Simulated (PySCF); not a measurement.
## Computed vibrations of [Er(C6H6)H2]+

[Er(C6H6)H2]+ (singlet in the valence; each metal's 4f electrons, 11 of them, lie in its core potential, out of spins and levels). PySCF 2.14.0, RKS B3LYP, Er lcecp-1-SVP with ECP57, C def2-SVP, H def2-SVP; non-relativistic Hamiltonian with scalar-relativistic core potentials where named; density fitting; no spin-orbit coupling. Central differences of gradients.

```xyz
15

Er    0.0000    0.0000   -0.8156
C     1.2205    0.7034    1.7815
C     0.0000    1.4060    1.7780
C    -1.2205    0.7034    1.7815
C    -1.2205   -0.7034    1.7815
C     0.0000   -1.4060    1.7780
C     1.2205   -0.7034    1.7815
H     2.1678    1.2486    1.7953
H     0.0000    2.4996    1.8009
H    -2.1678    1.2486    1.7953
H    -2.1678   -1.2486    1.7953
H     0.0000   -2.4996    1.8009
H     2.1678   -1.2486    1.7953
H     1.6458    0.0000   -1.8443
H    -1.6458    0.0000   -1.8443
```

Run from Python with OMP_NUM_THREADS=4. Where DIIS fails, smearing, a level shift and second-order steps follow.
It took 5.7 min on 4 threads of Arm Neoverse V1 (shared host).

Task: What are the harmonic wavenumbers and infrared intensities?

Result: Negative numbers are unstable modes, those under 60 cm⁻¹ near the noise; a finer grid moves soft modes by up to 10 cm⁻¹.
| cm⁻¹ | km/mol |
| --- | --- |
| -234 | – |
| -154 | – |
| 43 | 0.0 |
| 126 | 0.0 |
| 142 | 2.4 |
| 153 | 9.6 |
| 402 | 0.0 |
| 408 | 1.4 |
| 560 | 152.9 |
| 613 | 0.0 |
| 614 | 0.1 |
| 694 | 0.0 |
| 756 | 108.8 |
| 921 | 0.1 |
| 926 | 0.7 |
| 1000 | 4.2 |
| 1017 | 0.0 |
| 1035 | 0.0 |
| 1036 | 0.3 |
| 1046 | 3.2 |
| 1051 | 1.0 |
| 1053 | 0.4 |
| 1176 | 0.0 |
| 1189 | 0.0 |
| 1191 | 0.0 |
| 1354 | 0.0 |
| 1368 | 0.0 |
| 1496 | 23.5 |
| 1497 | 37.5 |
| 1575 | 425.6 |
| 1609 | 287.7 |
| 1616 | 0.0 |
| 1621 | 3.6 |
| 3191 | 1.1 |
| 3194 | 0.1 |
| 3202 | 0.0 |
| 3205 | 16.4 |
| 3210 | 21.7 |
| 3213 | 0.8 |

Task: Is this a minimum?

Result: No: 2 unstable; the lowest moves the atoms so:
```
Er   0.00  0.01  0.00
C    0.00  0.00  0.01
C    0.00  0.00  0.01
C    0.00  0.00  0.01
C    0.00  0.00 -0.01
C    0.00  0.00 -0.01
C    0.00  0.00 -0.01
H    0.00  0.00  0.01
H    0.00  0.00  0.03
H    0.00  0.00  0.01
H    0.00  0.00 -0.01
H    0.00  0.00 -0.03
H    0.00  0.00 -0.01
H    0.00 -0.71  0.00
H    0.00 -0.71  0.00
```

An lcecp potential fixes the number of 4f electrons, so in runs with it no electron can move into or out of that shell.
